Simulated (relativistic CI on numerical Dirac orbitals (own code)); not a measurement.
Method of calculation: Dirac-Coulomb-Breit CI, KLI orbitals optimised for each configuration, a model potential for QED, unscaled Slater integrals (own radial code, finite nucleus).

The strongest absorption lines from the ground level of an ion, among the configurations computed and to levels below about 183 eV (vacuum wavelength in nm, gf): 8.0753 (0.44), 8.0921 (0.29), 8.3715 (0.48), 8.5010 (0.21), 8.5567 (0.4), 8.6328 (0.25), 8.7101 (0.45), 9.0606 (0.15).

(1) Which ion is it?
A. Es24+
B. Es26+
C. Lr30+
D. Bk24+

Answers

(1) B. Es26+ has 73 electrons and the ground level 5s2.5p6.5d5 4P_5/2; the strongest line goes to 5s2.5p6.5d4.5f 4G°_5/2. The pattern of lines fixes the number of electrons, and along that sequence the line energies rise steadily with the charge (about as its square where n changes within one kind of shell, about linearly where n is kept but much faster in heavy ions where fine structure, which grows about as Z⁴, sets the gap, and irregularly where shells cross), which fixes Z. Configurations outside the model, such as inner-shell arrays, can give stronger lines. At this charge energies of transitions that change n are usually good to better than 1 %, and those within a shell (Δn = 0) to a few per cent. Terms inside the open d or f shell come out 10 to 20 % too wide with unscaled integrals.

LS names give the leading component of a level, which can be under half, so a name can repeat, a term be missing and a line seem to break the LS rules.

The run behind this needed 1.4 s of wall time on one thread of Arm Neoverse V2. The host was shared with other jobs, which can slow a run.
